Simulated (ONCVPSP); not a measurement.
Yb: ONCV pseudisation with LDA (Perdew-Wang 92), scalar-relativistic reference atom.

The input file (ONCVPSP 4.0.1):

```
# ATOM AND REFERENCE CONFIGURATION
# atsym  z   nc   nv     iexc    psfile
  Yb 70.00   10    2  -001012      upf
#
#   n    l    f
    1    0    2.00
    2    0    2.00
    2    1    6.00
    3    0    2.00
    3    1    6.00
    3    2   10.00
    4    0    2.00
    4    1    6.00
    4    2   10.00
    4    3   14.00
    5    0    2.00
    5    1    6.00
#
# PSEUDOPOTENTIAL AND OPTIMIZATION
# lmax
    2
#
#   l,   rc,      ep,       ncon, nbas, qcut
    0    2.00    0.00    4    8    6.20
    1    2.10    0.00    4    7    5.70
    2    2.25    0.03    3    7    4.20
#
# LOCAL POTENTIAL
# lloc, lpopt,  rc(5),   dvloc0
    4    5    1.85    1.00
#
# VANDERBILT-KLEINMAN-BYLANDER PROJECTORs
# l, nproj, debl
    0    2    2.00
    1    2    3.50
    2    1    2.60
#
# MODEL CORE CHARGE
# icmod, fcfact, rcfact
    3    5.25    1.70
#
# LOG DERIVATIVE ANALYSIS
# epsh1, epsh2, depsh
   -4.00    5.00    0.02
#
# OUTPUT GRID
# rlmax, drl
    6.00    0.01
#
# TEST CONFIGURATIONS
# ncnf
    4
# nvcnf
#   n    l    f
    3
    5    0    2.00
    5    1    6.00
    6    0    2.00
#
    3
    5    0    2.00
    5    1    6.00
    6    0    1.00
#
    3
    5    0    2.00
    5    1    6.00
    6    0    1.50
#
    4
    5    0    2.00
    5    1    6.00
    6    0    1.00
    6    1    1.00
#
```

Command:

```bash
oncvpsp.x < Yb.dat > Yb.out
```

Output (shortened: citation, most of the input echo, consistency checks and plot data are left out):

```
[... start of the log left out ...]
 Testing for bound ghosts
   n   l    E NL Schr. Eq   E Basis Diag.   E Cutoff

   1   0       -2.572985       -2.572985     65.91

   2   1       -1.558968       -1.558965     50.63

   3   2       -0.496565       -0.494884     37.58

 Testing for highly-localized positive-energy ghosts
       l    <radius>/rc     E Basis Diag.   E Cutoff

Test configuration 0

   n   l     f        eae           eps        diff
   1   0  2.0000-2249.30608822
   2   0  2.0000 -381.57808883
   2   1  6.0000 -336.48689930
   3   0  2.0000  -86.40168233
   3   1  6.0000  -72.81143134
   3   2 10.0000  -56.23812288
   4   0  2.0000  -17.40810671
   4   1  6.0000  -12.94566101
   4   2 10.0000   -7.07298956
   4   3 14.0000   -0.66004397
   5   0  2.0000   -2.57298584   -2.57298510    7.41D-07
   5   1  6.0000   -1.55896683   -1.55896762   -7.91D-07

    Total energies and differences
      AE_ref= -1.40504687D+04  AE_tst= -1.40504687D+04  dif=  0.00D+00
      PS_ref= -3.44005108D+01  PS_tst= -3.44005108D+01  dif=  7.11D-15
      PSP excitation error= -7.11D-15

Test configuration 1

sratom123: lschfb convergence ERROR n,l,iter=   4   3   2
```

The run stopped because the all-electron bound-state solver failed for one shell.

The run took about 1.9 s on one core of a shared server CPU.
